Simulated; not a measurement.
Input (PBE0/6-31G*):

Input:
```yaml
crystal:
  periodic: [false, false, false]
  atoms:
    - {symbol: C, position_ang: [-2.34559600, -0.27619437, -0.02285850]}
    - {symbol: C, position_ang: [-0.94999647, 0.32309270, -0.17299508]}
    - {symbol: C, position_ang: [0.12663797, -0.66730131, 0.25805052]}
    - {symbol: C, position_ang: [1.50817520, -0.25697978, 0.17828890]}
    - {symbol: O, position_ang: [1.81810163, 0.89801147, -0.23974472]}
    - {symbol: H, position_ang: [-2.46419187, -1.16917570, -0.63902647]}
    - {symbol: H, position_ang: [-3.09880755, 0.44516298, -0.33513822]}
    - {symbol: H, position_ang: [-2.55356073, -0.54699360, 1.01375235]}
    - {symbol: H, position_ang: [-0.86094784, 1.23081908, 0.42746847]}
    - {symbol: H, position_ang: [-0.77238734, 0.61426477, -1.21036056]}
    - {symbol: H, position_ang: [-0.00277790, -1.02442117, 1.29764418]}
    - {symbol: H, position_ang: [0.08340140, -1.62439770, -0.29614724]}
    - {symbol: H, position_ang: [2.31226200, -0.93333304, 0.47637792]}
    - {symbol: H, position_ang: [2.77687254, 1.08827918, -0.25952771]}
basis:
  gaussian:
    orbitals: 6-31G*
hamiltonian:
  xc: {name: PBE0}
total_charge: 1
```

Output:

```
Functional definition: PBE0
integrals: 0.04 GiB planned
1247 factors; their error is unknown
0.15 GiB of the device are held for the grids
0.40 GiB of device memory are held for the factors and their scratch space
mean field: 0.30 GiB planned
mean field evaluation 1: about -6314.9195 eV, gradient 7.3e1 eV
mean field evaluation 2: about -6309.4752 eV, gradient 9.0e1 eV
mean field evaluation 4: about -6326.4883 eV, gradient 3.9e0 eV
mean field evaluation 8: about -6326.5193 eV, gradient 2.0e-2 eV
mean field evaluation 16: about -6326.4699 eV, gradient 6.1e-5 eV
mean field -6326.46988642 eV, -232.4934800908 hartree, gradient 6.1e-5 eV, S^2 0.000000; 0 other end points of the search recorded, 0 dependent functions left out
reference -6326.46990358 eV, -232.4934807214 hartree; 20, 20 occupied and 73, 73 virtual orbitals, 1247 factors
Total energy: -6326.46990358 eV, -232.4934807214 hartree
```

It need not be the lowest isomer of its formula.
